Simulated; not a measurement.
All-electron atom: Md25+ in [Xe] 4f14 5d8.

Method: Dirac Kohn-Sham, PBE, spin-unpolarised, spherical densities, point nucleus; open shells are shared between the two j in proportion to 2j + 1; computed with a radial shooting solver on a logarithmic mesh with Libxc functionals.

Energy parts (hartree):
total: -35626.6230
kinetic: 46651.4983
electron-nucleus: -92954.4560
Hartree: 11222.5541
exchange-correlation: -546.2194

Orbitals (lengths in bohr, moments of r in powers of bohr):
[
 {"orbital": "1s1/2", "occ.": "2", "eigenvalue (hartree)": "-5398.074", "<r^4>": "1.161e-07", "<r^2>": "0.0001977", "<1/r>": "148.2", "small-component weight": "1.60e-01"},
 {"orbital": "2s1/2", "occ.": "2", "eigenvalue (hartree)": "-1064.875", "<r^4>": "0.00001496", "<r^2>": "0.002867", "<1/r>": "38.27", "small-component weight": "3.84e-02"},
 {"orbital": "2p1/2", "occ.": "2", "eigenvalue (hartree)": "-1029.819", "<r^4>": "8.313e-06", "<r^2>": "0.001932", "<1/r>": "38.06", "small-component weight": "3.86e-02"},
 {"orbital": "2p3/2", "occ.": "4", "eigenvalue (hartree)": "-803.0772", "<r^4>": "0.00001881", "<r^2>": "0.003089", "<1/r>": "25.41", "small-component weight": "3.11e-02"},
 {"orbital": "3s1/2", "occ.": "2", "eigenvalue (hartree)": "-293.9644", "<r^4>": "0.0005317", "<r^2>": "0.01866", "<1/r>": "13.72", "small-component weight": "1.34e-02"},
 {"orbital": "3p1/2", "occ.": "2", "eigenvalue (hartree)": "-278.1983", "<r^4>": "0.0004437", "<r^2>": "0.01661", "<1/r>": "13.57", "small-component weight": "1.33e-02"},
 {"orbital": "3p3/2", "occ.": "4", "eigenvalue (hartree)": "-224.6224", "<r^4>": "0.0008009", "<r^2>": "0.02261", "<1/r>": "10.21", "small-component weight": "1.11e-02"},
 {"orbital": "3d3/2", "occ.": "4", "eigenvalue (hartree)": "-200.9406", "<r^4>": "0.0004940", "<r^2>": "0.01676", "<1/r>": "10.11", "small-component weight": "1.10e-02"},
 {"orbital": "3d5/2", "occ.": "6", "eigenvalue (hartree)": "-190.7530", "<r^4>": "0.0005802", "<r^2>": "0.01832", "<1/r>": "9.513", "small-component weight": "1.05e-02"},
 {"orbital": "4s1/2", "occ.": "2", "eigenvalue (hartree)": "-95.58025", "<r^4>": "0.01020", "<r^2>": "0.08450", "<1/r>": "5.892", "small-component weight": "5.06e-03"},
 {"orbital": "4p1/2", "occ.": "2", "eigenvalue (hartree)": "-88.31858", "<r^4>": "0.01015", "<r^2>": "0.08332", "<1/r>": "5.766", "small-component weight": "4.95e-03"},
 {"orbital": "4p3/2", "occ.": "4", "eigenvalue (hartree)": "-73.58540", "<r^4>": "0.01698", "<r^2>": "0.1084", "<1/r>": "4.617", "small-component weight": "4.11e-03"},
 {"orbital": "4d3/2", "occ.": "4", "eigenvalue (hartree)": "-62.45158", "<r^4>": "0.01672", "<r^2>": "0.1048", "<1/r>": "4.449", "small-component weight": "3.90e-03"},
 {"orbital": "4d5/2", "occ.": "6", "eigenvalue (hartree)": "-59.84367", "<r^4>": "0.01909", "<r^2>": "0.1123", "<1/r>": "4.238", "small-component weight": "3.71e-03"},
 {"orbital": "4f5/2", "occ.": "6", "eigenvalue (hartree)": "-45.22550", "<r^4>": "0.01694", "<r^2>": "0.09971", "<1/r>": "4.012", "small-component weight": "3.37e-03"},
 {"orbital": "4f7/2", "occ.": "8", "eigenvalue (hartree)": "-44.48819", "<r^4>": "0.01800", "<r^2>": "0.1030", "<1/r>": "3.933", "small-component weight": "3.30e-03"},
 {"orbital": "5s1/2", "occ.": "2", "eigenvalue (hartree)": "-38.75087", "<r^4>": "0.1449", "<r^2>": "0.3253", "<1/r>": "2.762", "small-component weight": "1.89e-03"},
 {"orbital": "5p1/2", "occ.": "2", "eigenvalue (hartree)": "-35.66127", "<r^4>": "0.1609", "<r^2>": "0.3409", "<1/r>": "2.660", "small-component weight": "1.79e-03"},
 {"orbital": "5p3/2", "occ.": "4", "eigenvalue (hartree)": "-31.39998", "<r^4>": "0.2493", "<r^2>": "0.4261", "<1/r>": "2.248", "small-component weight": "1.52e-03"},
 {"orbital": "5d3/2", "occ.": "3.2", "eigenvalue (hartree)": "-26.78377", "<r^4>": "0.3116", "<r^2>": "0.4714", "<1/r>": "2.092", "small-component weight": "1.36e-03"},
 {"orbital": "5d5/2", "occ.": "4.8", "eigenvalue (hartree)": "-26.06923", "<r^4>": "0.3459", "<r^2>": "0.4972", "<1/r>": "2.019", "small-component weight": "1.31e-03"},
 {"orbital": "6s1/2", "occ.": "0", "eigenvalue (hartree)": "-20.51097", "<r^4>": "1.346", "<r^2>": "1.008", "<1/r>": "1.508", "small-component weight": "8.47e-04"},
 {"orbital": "6p1/2", "occ.": "0", "eigenvalue (hartree)": "-19.14316", "<r^4>": "1.551", "<r^2>": "1.079", "<1/r>": "1.450", "small-component weight": "8.04e-04"},
 {"orbital": "6p3/2", "occ.": "0", "eigenvalue (hartree)": "-17.51935", "<r^4>": "2.180", "<r^2>": "1.283", "<1/r>": "1.283", "small-component weight": "7.16e-04"}
]

The highest occupied level is 5d5/2 at -709.38 eV. For comparison, the ionisation energy in NIST's Atomic Spectra Database is 723 eV (theoretical). In exact Kohn-Sham theory the highest level is minus the ionisation energy, but local and semilocal functionals leave it too shallow, through self-interaction and a potential that decays too fast; potentials with the right tail come closer. Summed over all electrons, <r^2> = 10.58 bohr^2, which gives a Langevin (diamagnetic) susceptibility term of -8.38 x 10^-6 cm^3/mol.

Beside tabulated values, note that spin-unpolarised runs miss the spin-polarisation part of the exchange energy of open shells.

The calculation behind this needed 0.18 s (wall time) on one thread (processor not recorded).
